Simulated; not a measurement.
Si10H16 nanodot (charge 0, multiplicity 1)

All values below come from an electronic-structure code with PBE-D3(BJ)/def2-SVP.

HOMO: -6.78 eV
dipole moment: 0.00 D
LUMO: -1.83 eV
HOMO–LUMO gap: 4.96 eV
vertical ionisation energy (Delta-SCF): 8.60 eV
total energy: -2902.2493 Ha

```xyz
26

Si    -1.3622    -1.3622    -1.3622
Si    -1.3622     1.3622     1.3622
Si     1.3622    -1.3622     1.3622
Si     1.3622     1.3622    -1.3622
Si    -2.7175     0.0000     0.0000
Si     0.0000    -2.7175     0.0000
Si     0.0000     0.0000    -2.7174
Si     0.0000     0.0000     2.7174
Si     0.0000     2.7175     0.0000
Si     2.7175     0.0000     0.0000
H     -2.2348    -2.2348    -2.2348
H     -2.2348     2.2348     2.2348
H      2.2348    -2.2348     2.2348
H      2.2348     2.2348    -2.2348
H     -3.6018     0.8644    -0.8644
H     -3.6018    -0.8644     0.8645
H      0.8644    -3.6018    -0.8644
H     -0.8644    -3.6018     0.8645
H      0.8644    -0.8644    -3.6018
H     -0.8644     0.8644    -3.6018
H      0.8644     0.8644     3.6018
H     -0.8644    -0.8644     3.6018
H      0.8644     3.6018     0.8644
H     -0.8644     3.6018    -0.8644
H      3.6018     0.8644     0.8644
H      3.6018    -0.8644    -0.8645
```
